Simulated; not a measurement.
All-electron atom: the radium ion Ra5+ in [Hg] 6p3 (the NIST ground configuration).

All-electron calculation, scalar-relativistic Kohn-Sham, LDA (Slater exchange, Perdew-Wang correlation), spin-polarised, spherical densities, finite nucleus; open shells are filled with parallel spins first (spin-orbit coupling, left out, can overturn this in heavy ions); Fermi nuclear charge, rms radius 5.7211 fm. Program: a radial shooting solver on a logarithmic mesh with Libxc functionals.

Energy parts (eV):
total: -678781.15
kinetic: 783659.44
electron-nucleus: -1702419.80
Hartree: 251458.33
exchange-correlation: -11479.12

Orbitals (lengths in bohr, moments of r in powers of bohr; <r^-3> diverges for s and p1/2; r(90%) holds 90 % of the orbital's charge):
orbital  occ.  eigenvalue (eV)      <r^2>  <r^-3>  r(90%)
1s up       1        -104094.0  0.0002967       -  0.0269
1s down     1        -104093.9  0.0002967       -  0.0269
2s up       1        -19176.36   0.004458       -  0.0955
2s down     1        -19176.29   0.004458       -  0.0955
2p up       3        -16182.17   0.003898   39380  0.0922
2p down     3        -16182.07   0.003898   39380  0.0922
3s up       1        -4795.640    0.02857       -   0.232
3s down     1        -4795.561    0.02857       -   0.232
3p up       3        -3954.056    0.03015    9384   0.241
3p down     3        -3953.970    0.03015    9384   0.241
3d up       5        -3169.866    0.02503    1084   0.226
3d down     5        -3169.785    0.02503    1084   0.226
4s up       1        -1214.564     0.1336       -   0.493
4s down     1        -1214.442     0.1336       -   0.492
4p up       3        -938.9663     0.1546    2407   0.533
4p down     3        -938.8346     0.1545    2407   0.533
4d up       5        -643.7703     0.1702   250.7   0.570
4d down     5        -643.6273     0.1701   250.7   0.570
4f up       7        -324.4847     0.1771   54.38   0.605
4f down     7        -324.3345     0.1770   54.40   0.605
5s up       1        -293.5244     0.5970       -    1.03
5s down     1        -293.2062     0.5966       -    1.03
5p up       3        -210.7315     0.7627   532.5    1.18
5p down     3        -210.3674     0.7606   533.3    1.17
5d up       5        -120.0524      1.114   43.03    1.45
5d down     5        -119.4212      1.101   43.45    1.44
6s up       1         -83.5375      2.842       -    2.25
6s down     1         -81.3272      2.814       -    2.24
6p up       3         -62.6550      3.928   98.81    2.65
6p down     0         -60.1806      3.951   99.55    2.67

The highest occupied level is 6p up at -62.655 eV. For comparison, the ionisation energy in NIST's Atomic Spectra Database is 64 eV (theoretical). In exact Kohn-Sham theory the highest level is minus the ionisation energy, but local and semilocal functionals leave it too shallow, through self-interaction and a potential that decays too fast; potentials with the right tail come closer. The electron density at the nucleus is 4.827e+06 e/bohr^3 (large components only). Spin moment in Bohr magnetons: 3. Summed over all electrons, <r^2> = 40.18 bohr^2, which gives a Langevin (diamagnetic) susceptibility term of -31.8 x 10^-6 cm^3/mol. The spin density at the nucleus is -27.04 e/bohr^3 (1s -2.82, 2s 0.77, 3s 0.62, 4s -0.09, 5s -0.77, 6s -24.74). The density falls to 0.001 e/bohr^3 at r = 3.37 bohr.

The run behind this took 0.36 s on one thread (processor not recorded).
